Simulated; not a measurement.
Reaction (redistribution): `C[Se]BCF` + `Cl[SiH2][ZnH]` → `C[Se]BCl` + `FC[SiH2][ZnH]`

Gas-phase electronic energies from the program, PBE0-D4/def2-TZVP geometries. CCSD(T)/CBS adds triple-zeta CCSD(T) − MP2 to the extrapolated MP2 energy (def2 sets, frozen cores). Functionals use def2-TZVPP. For Se outer-core shells are correlated without core-valence functions, which leaves a few kJ/mol of doubt a bond. Scalar relativity is left out up to krypton. Each species was taken in one conformer, which may not be the lowest.

`C[Se]BCF`:

Cartesian coordinates in Å:
```
C 1.009 1.363 1.595
Se 1.177 0.582 -0.185
B -0.458 -0.378 -0.325
C -0.744 -1.242 -1.602
F -2.050 -1.719 -1.636
H 1.177 2.435 1.517
H 1.758 0.917 2.248
H 0.010 1.163 1.973
H -1.238 -0.319 0.575
H -0.569 -0.689 -2.533
H -0.073 -2.111 -1.627
```

`Cl[SiH2][ZnH]`:

Cartesian coordinates in Å:
```
Cl 0.124 0.579 -2.245
Si 0.619 -0.194 -0.375
Zn -1.182 0.258 1.122
H 0.897 -1.642 -0.584
H 1.912 0.436 0.007
H -2.369 0.564 2.075
```

`C[Se]BCl`:

Cartesian coordinates in Å:
```
C -0.650 1.209 0.023
Se -0.491 -0.435 1.061
B 0.746 -1.390 -0.025
Cl 1.261 -2.989 0.453
H -0.335 2.045 0.645
H -0.016 1.135 -0.857
H -1.689 1.336 -0.272
H 1.175 -0.912 -1.028
```

`FC[SiH2][ZnH]`:

```xyz
9

F    -0.722    0.222    1.842
C    -0.942   -0.622    0.751
Si    0.482   -0.449   -0.508
Zn    1.048    1.851   -0.779
H    -1.900   -0.345    0.300
H    -1.032   -1.643    1.134
H     0.006   -1.107   -1.762
H     1.639   -1.257   -0.022
H     1.421    3.350   -0.957
```

```csv
level,ΔE (kJ/mol)
PBE-D4,15.9
MP2/CBS(def2),22.1
```

(1) What does CCSD(T)/CBS give? (An estimate is asked.)

Largest T1 diagnostic among the species: 0.014.

Results:

(1) The calculation gave: +22.5 kJ/mol. The listed levels differ from it by -6.6, -0.4 kJ/mol.

From PBE to PBE0 (25 % exact exchange), in def2-TZVPP and without D4, ΔE moves by +4.9 kJ/mol. In def2-TZVPP, CCSD(T) changes the Hartree–Fock value by −16.2 kJ/mol (the triples alone add −3.3 kJ/mol) and MP2 changes it by −16.7 kJ/mol.

CCSD(T)/CBS has its own doubt, a few kJ/mol and more with outer-core shells, so smaller differences from it don't rank the levels.

Wall-clock times of runs on species here (6 to 11 atoms): PBE-D4/def2-TZVPP single point (4 runs), 1.9 to 2.6 s each on 2 to 4 threads; PBE0-D4/def2-TZVPP single point (4 runs), 2.4 to 3.3 s each on 2 to 4 threads; PBE0-D4/def2-TZVP relaxation (4 runs), 12 to 76 s each on 2 to 4 threads; PBE0-D4/def2-TZVP vibrational analysis (3 runs), 68 to 91 s each on 2 to 4 threads; CCSD(T)/def2-TZVPP single point (2 runs), 75 s to 4.4 min each on 4 threads. They ran on various AMD EPYC and Arm Neoverse processors. The hosts were shared, and the program was a development build.
